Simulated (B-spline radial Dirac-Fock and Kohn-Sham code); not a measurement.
**5p3/2 photoionisation of At³⁺ near threshold**

System: astatine as At³⁺, configuration [Xe] 4f14 5d10 6s2 6p2. The computed 5p3/2 threshold is 156.7 eV; without correlation, outer thresholds are uncertain by 1 to 2 eV. With an open shell the threshold is an average over the terms of the final ion.

These are calculated numbers from a radial atomic solver; the model is a relativistic central-field model (Hartree-Slater potential of the initial state, Latter tail, multipole expansion of the photon field, Dirac-Fock thresholds). Interchannel coupling and autoionising resonances are not included, so magnitudes near threshold are approximate.

| kinetic energy (eV) | σ (Mb) | β |
| --- | --- | --- |
| 1.5 | 0.439 | 0.38 |
| 2.3 | 0.435 | 0.36 |
| 3.7 | 0.427 | 0.32 |
| 5.7 | 0.416 | 0.26 |
| 9.0 | 0.400 | 0.18 |
| 14.0 | 0.376 | 0.05 |
| 21.9 | 0.344 | -0.09 |
| 34.2 | 0.306 | -0.25 |
| 53.5 | 0.260 | -0.38 |
| 83.7 | 0.216 | -0.38 |
| 130.9 | 0.176 | -0.18 |
| 204.6 | 0.139 | 0.16 |
| 319.9 | 0.103 | 0.55 |

The cross section shows no minimum in this range. It is largest at the lowest energy, 0.439 Mb. β ranges from -0.41 (at 66.9 eV) to 0.73.
